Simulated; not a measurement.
The numbers below are computed, except where a source is named.
Species: Db. Configuration: [Rn] 5f14 6d3 7s2. Code: a radial shooting solver on a logarithmic mesh with Libxc functionals. Model: scalar-relativistic Kohn-Sham, PBE, spin-unpolarised, spherical densities, finite nucleus; Fermi nuclear charge, rms radius 5.96 fm (estimated from 0.836 A^(1/3) + 0.57 fm).

Radial electron density D(r) = 4 pi r^2 rho(r):

```
   r/bohr * D(r) (the largest magnitude, 215, reaches the edge; | marks zero)
 0.001688 |                   *
 0.001981 |                      *
 0.002325 |                         *
 0.002728 |                             *
 0.003176 |                                *
 0.003727 |                                   *
 0.004373 |                                     *
 0.005132 |                                       *
 0.005975 |                                        *
 0.007011 |                                        *
 0.008228 |                                       *
 0.009656 |                                     *
  0.01133 |                                   *
  0.01319 |                                  *
  0.01548 |                                  *
  0.01817 |                                     *
  0.02132 |                                          *
  0.02482 |                                               *
  0.02912 |                                                    *
  0.03418 |                                                      *
  0.04011 |                                                    *
  0.04707 |                                                *
  0.05479 |                                            *
   0.0643 |                                           *
  0.07546 |                                              *
  0.08855 |                                                    *
   0.1031 |                                                     *
    0.121 |                                                *
    0.142 |                                        *
   0.1666 |                                   *
   0.1955 |                                     *
   0.2276 |                                        *
   0.2671 |                                      *
   0.3134 |                             *
   0.3678 |                   *
   0.4282 |               *
   0.5025 |               *
   0.5897 |               *
    0.692 |            *
    0.812 |         *
   0.9453 |       *
    1.109 |     *
    1.302 |   *
    1.528 |  *
    1.779 | *
    2.087 |*
    2.449 |*
    2.874 *
    3.373 *
    3.927 *
    4.608 *
    5.407 *
    6.346 *
    7.387 *
    8.669 *
    10.17 *
```

D(r) has 5 maxima, at r = 0.00632, 0.0347, 0.0990, 0.237, 0.544 bohr, and minima at 0.0138, 0.0613, 0.171, 0.468 bohr, inside which lie 1.80, 10.63, 30.26, 63.19 electrons.

Run time: the calculation behind this took 0.22 s of wall time on one thread (processor not recorded).
